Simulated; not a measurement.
Values are calculated unless marked as measured or tabulated.
Problem. Numerical settings for neutral francium, [Rn] 7s1. Level of theory: non-relativistic Kohn-Sham, LDA (Slater exchange, Perdew-Wang correlation), spin-unpolarised, spherical densities, point nucleus; relativity is left out, which matters for an element this heavy (a radial shooting solver on a logarithmic mesh with Libxc functionals). The defaults (mesh step 0.008 in ln r, mesh end at 40 bohr or more with all orbitals vanishing there, Anderson mixing 0.5 over 9 steps, residual threshold near 1e-9 with the energy settled to 1e-9 hartree or 1e-11 of itself, here a cap of 98 iterations) give E = -22470.284 hartree and 7s at -2.074 eV in 14 iterations. Run on one thread of a shared host, so times are rough (Intel(R) Xeon(R) Platinum 8488C): 0.21 s of CPU time, 0.21 s wall, 14 iterations on 2728 mesh points. One setting is changed at a time: mesh step in ln r 0.012; mesh step in ln r 0.2; mesh step in ln r 0.005; mesh end (bohr) 400; mesh end (bohr) 20; residual threshold 0.001; residual threshold 1e-13; mixing 0.2; linear mixing, mixing 0.8; linear mixing, mixing 0.5; mixing history 3; iteration cap 3. Which runs fail to converge, and which converge to a wrong energy?

Solution. Not converged within the cap: mesh step in ln r 0.2; iteration cap 3. No run marked as converged misses the energy by more than 1 mhartree.
